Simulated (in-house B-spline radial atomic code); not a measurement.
Successive ionisation energies of fermium; each step leads to the configuration of the next row (after the last: [Kr] 4d3/2(1)). Dirac energy differences include first-order Breit, QED and recoil terms. NIST's values go from ground level to ground level; the uncertainty of those that are theory runs from under 0.1 % in few-electron ions to several per cent in heavy many-electron ones. Computed with an all-electron radial atomic-structure program (B-spline basis): Dirac-Hartree-Fock, jj configuration that fills j = l - 1/2 first, finite nuclei.

A number in brackets counts the electrons of a j subshell.

| ion | configuration | ionisation energy (eV) | tabulated value (eV) | tabulated kind | computed minus tabulated (eV) | highest orbital | largest mean radius (bohr) |
| --- | --- | --- | --- | --- | --- | --- | --- |
| Fm50+ | [Kr] 4d10 4f5/2(4) | 2730.2 | 2680 | tabulated theory | 50 | 4f5/2 | 0.29438 |
| Fm51+ | [Kr] 4d10 4f5/2(3) | 2815.2 | 2760 | tabulated theory | 55 | 4f5/2 | 0.29301 |
| Fm52+ | [Kr] 4d10 4f5/2(2) | 2901.3 | 2850 | tabulated theory | 51 | 4f5/2 | 0.29164 |
| Fm53+ | [Kr] 4d10 4f5/2(1) | 2988.4 | 2950 | tabulated theory | 38 | 4f5/2 | 0.29027 |
| Fm54+ | [Kr] 4d10 | 3403.0 | 3403 | tabulated theory | 0 | 4d5/2 | 0.28891 |
| Fm55+ | [Kr] 4d3/2(4) 4d5/2(5) | 3483.0 | 3480 | tabulated theory | 3 | 4d5/2 | 0.28783 |
| Fm56+ | [Kr] 4d3/2(4) 4d5/2(4) | 3563.7 | 3561 | tabulated theory | 3 | 4d5/2 | 0.28676 |
| Fm57+ | [Kr] 4d3/2(4) 4d5/2(3) | 3644.9 | 3647 | tabulated theory | -2 | 4d5/2 | 0.28569 |
| Fm58+ | [Kr] 4d3/2(4) 4d5/2(2) | 3726.8 | 3730 | tabulated theory | -3 | 4d5/2 | 0.28462 |
| Fm59+ | [Kr] 4d3/2(4) 4d5/2(1) | 3809.3 | 3810 | tabulated theory | -1 | 4d5/2 | 0.28357 |
| Fm60+ | [Kr] 4d3/2(4) | 3986.2 | 3986 | tabulated theory | 0 | 4d3/2 | 0.28252 |
| Fm61+ | [Kr] 4d3/2(3) | 4071.7 | 4070 | tabulated theory | 2 | 4d3/2 | 0.28137 |
| Fm62+ | [Kr] 4d3/2(2) | 4158.0 | 4160 | tabulated theory | -2 | 4d3/2 | 0.28023 |

Timing: 14 timed runs behind this took 0.33 to 1 s of wall time each (median 0.53 s), on one thread (processor not recorded).
